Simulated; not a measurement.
Computed with an electronic-structure code on PBE0-D4/def2-TZVP structures; ΔE is electronic, products minus reactants. CBS: MP2 limit from def2 TZ/QZ plus the TZ coupled-cluster correction, frozen cores. DFT in def2-TZVPP. B3LYP here is the variant with VWN-RPA as its local correlation; programs differ in this. For As outer-core shells are correlated without core-valence functions, which leaves a few kJ/mol of doubt a bond. Scalar relativity is left out up to krypton. One conformer a species, not always the lowest.

`B[AsH]C[SiH3]` + `CSC(O)O` → `BSC(O)O` + `C[AsH]C[SiH3]`  (formal exchange of groups at a B–As bond)

```csv
level,ΔE (kJ/mol),difference from CCSD(T)/CBS
PBE0-D4,-94.6,-3.6
B3LYP-D4,-96.7,-5.7
ωB97X-V,-91.8,-0.8
B2PLYP,-97.8,-6.8
PBE,-99.0,-8.0
PBE0,-95.8,-4.8
B3LYP,-99.1,-8.1
MP2/def2-TZVPP,-97.3,-6.3
MP2/def2-QZVPP,-94.7,-3.7
HF/CBS(def2),-90.8,0.2
CCSD(T)/CBS,-91.0,0
```

Largest T1 diagnostic among the species: 0.014.

In def2-TZVPP, CCSD(T) changes the Hartree–Fock value by −4.5 kJ/mol (the triples alone add −1.7 kJ/mol) and MP2 changes it by −6.4 kJ/mol. From PBE to PBE0 (25 % exact exchange), in def2-TZVPP and without D4, ΔE moves by +3.2 kJ/mol.

CCSD(T)/CBS has its own doubt, a few kJ/mol and more with outer-core shells, so smaller differences from it don't rank the levels.

Wall times of runs on species here (10 to 13 atoms): PBE0-D4/def2-TZVPP single point (4 runs), 2.6 to 6 s each; wB97X-V/def2-TZVPP single point (4 runs), 7 to 11 s each; PBE0-D4/def2-TZVP relaxation (4 runs), 26 s to 2.7 min each; PBE0-D4/def2-TZVP vibrational analysis, 3.7 min. They ran on 4 threads of various AMD EPYC and Arm Neoverse processors. The hosts were shared with other jobs. The program was a development build.
